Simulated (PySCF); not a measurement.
Structure problem from calculated spectra and properties.

Elements present: C, H and O. Monoisotopic mass: 100.0524 u.

| Item | Value |
| --- | --- |
| 13C NMR | chemical shifts (computed TMS as zero) by class: 212.6 (1 C), 105.5 (1 C), 89.7 (1 C), 28.1 (1 C), 9.2 (1 C) ppm [GIAO PBE0/pcSseg-1] |
| Polarisability | 64.4 au [wB97X-D/def2-SVPD] |
| XPS | C1s 290.9, C1s 291.0, C1s 292.3, C1s 292.5, C1s 293.6, O1s 538.3, O1s 538.5 eV [ΔSCF SCAN, pcX-2 on the ionised atom, pcseg-1 elsewhere, spin-free X2C] |
| Valence photoelectron | vertical ionisation energy: 9.85 eV [ΔSCF wB97X-D/def2-SVPD] |
| Couplings | largest of the computed one-bond spin–spin couplings (means over like bonds): 13C–1H +156.1, 13C–1H +155.9, 13C–1H +153.7, 13C–1H +136.5, 13C–1H +134.3, 13C–1H +133.8 (×3), 13C–13C +37.7, 13C–13C +35.9 Hz [B3LYP/pcJ-1, spin–dipole term left out] |
| UV, first state | lowest singlet excitation: 4.33 eV (286 nm, f = 0.000) [TDDFT wB97X-D/def2-SVPD] |
| Rotational structure | rotational constants A, B, C: 4.151, 2.310, 1.605 GHz [PBE0-D3(BJ)/def2-SVP] |

Gas-phase values; electronic properties from PySCF, density fitting. Levels stand in brackets. One conformer (not necessarily the lowest) at the PBE0-D3(BJ)/def2-SVP geometry, without solvent, vibrations or thermal averaging. NMR values are class means; diastereotopic atoms form classes of their own.

Question: Which formula fits the mass and the elements?

Answer: C5H8O2 (calculated 100.0524). No other formula that holds each of these elements comes within 0.0003 u with a fitting electron parity and a possible valence count.

Question: Give a SMILES that accounts for the data.

Answer: Numbering: `[CH3:1][CH2:2][C@H:3]1[O:4][CH2:5][C:6]1=[O:7]`. Its formula, C5H8O2, gives 2 degrees of unsaturation: 1 ring and 1 π bond in the structure found. 5 carbons fall into 5 classes; from least to most shielded: ketone carbonyl carbon [C6] (212.6 ppm), ring sp3 carbon bound to oxygen [C3] (105.5 ppm), ring sp3 carbon bound to oxygen [C5] (89.7 ppm), chain CH2 carbon [C2] (28.1 ppm), methyl carbon [C1] (9.2 ppm). The couplings run between: +156.1 Hz, sp3 carbon bound to oxygen [C5] and its hydrogen; +155.9 Hz, sp3 carbon bound to oxygen [C5] and its hydrogen; +153.7 Hz, sp3 carbon bound to oxygen [C3] and its hydrogen; +136.5 Hz, chain CH2 carbon [C2] and its hydrogen; +134.3 Hz, chain CH2 carbon [C2] and its hydrogen; +133.8 Hz, methyl carbon [C1] and its hydrogen (with 2 like pairs); +37.7 Hz, chain CH2 carbon [C2] and sp3 carbon bound to oxygen [C3]; +35.9 Hz, methyl carbon [C1] and chain CH2 carbon [C2]. The core levels belong to: C1s 290.9 eV, methyl carbon [C1]; C1s 291.0 eV, chain CH2 carbon [C2]; C1s 292.3 eV, sp3 carbon bound to oxygen [C3]; C1s 292.5 eV, sp3 carbon bound to oxygen [C5]; C1s 293.6 eV, ketone carbonyl carbon [C6]; O1s 538.3 eV, ketone oxygen [O7]; O1s 538.5 eV, cyclic ether oxygen [O4]. The first electron is taken from the HOMO, whose largest Löwdin shares are 0.46 on the ketone oxygen, 0.14 on the ketone carbonyl carbon, 0.14 on an sp3 carbon bound to oxygen and 0.13 on an sp3 carbon bound to oxygen. The optimised geometry has point group C1 and is an asymmetric top. Structure: `CC[C@H]1OCC1=O`. Computed isomers that give other values at the same levels: `CC(=O)/C=C(/C)O` (13C chemical shifts (computed TMS as zero) by class: 204.1 (1 C), 187.7 (1 C), 100.7 (1 C), 29.3 (1 C), 23.6 (1 C) ppm); `C1OCC12COC2` (rotational constant A: 6.397 GHz; this holds for the one conformer computed); `COC(=O)C1CC1` (core binding energies: C1s 290.9 (×2), C1s 291.1, C1s 292.5, C1s 294.3, O1s 537.4, O1s 539.3 eV). The assignments are read from this structure; whether some other isomer fits the data as well wasn't checked. The mirror image fits equally.

Conformer computed: `[CH3:1][CH2:2][C@H:3]1[O:4][CH2:5][C:6]1=[O:7]`: C1–C2–C3–O4 -178°.

Run times: 8 timed runs behind this (inputs of 15 atoms) took 13 to 86 s of wall time each (median 35 s), on one thread of Arm Neoverse V1 (where recorded). Among them: PBE0/pcSseg-1 NMR shielding (2 runs), 13 to 21 s each; PBE0-D3(BJ)/def2-SVP geometry optimisation (2 runs), 22 to 34 s each; B3LYP/pcJ-1 indirect spin-spin coupling, 35 s; TDDFT wB97X-D/def2-SVPD, 86 s. The times give a sense of scale, and aren't a controlled comparison. Some hosts were shared, so the times are rough.
